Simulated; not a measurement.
Neutral strontium, 38 electrons, occupied as [Kr] 5s2. All-electron calculation, non-relativistic Kohn-Sham, PBE, spin-polarised, spherical densities, point nucleus; relativity is left out, which matters for an element this heavy. Program: a radial shooting solver on a logarithmic mesh with Libxc functionals.

Radial electron density D(r) = 4 pi r^2 rho(r):

r (bohr)  D(r) (e/bohr)
0.00239           2.279
0.003214          3.869
0.00432           6.429
0.005762          10.25
0.007747          15.94
0.01042           23.55
0.014             32.50
0.01883           41.02
0.02531           46.24
0.03403           45.86
0.04576           41.36
0.06152           39.42
0.08205           45.77
0.1103            55.58
0.1483            54.05
0.1994            40.03
0.2681            33.72
0.3605            40.26
0.4846            37.13
0.6516            20.29
0.876             9.159
1.168             7.497
1.571             5.766
2.112             2.551
2.839            0.9364
3.818            0.6270
5.133            0.3865
6.901            0.1201
9.278           0.01674
12.47         0.0008364

D(r) has 3 maxima, at r = 0.0288, 0.125, 0.400 bohr, and minima at 0.0577, 0.258 bohr, inside which lie 2.06, 11.13 electrons.

The calculation behind this needed 0.28 s of wall time on one thread (processor not recorded).
